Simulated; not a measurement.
The gradient vanishes at this geometry (point group Cs), reached from a start meant as GaH3. Two of the hydrogens have paired up on the way, so it is a complex of GaH with H2.

```xyz
4

Ga    -0.4949    -0.4155     0.7168
H      0.9938    -0.3482     1.3027
H     -0.3294     0.7536    -0.8495
H     -0.1695     0.0100    -1.1700
```
Charge 0, spin multiplicity 3.

A frequency calculation with PBE/def2-TZVP, unrestricted follows. What does it show?

Minimum. Harmonic wavenumbers (cm⁻¹): 429, 580, 704, 973, 1718, 3086. At this level the state lies 59.2 kcal/mol above the end found at multiplicity 1, which is planar GaH3 (D3h). At this point <S²> = 2.00.
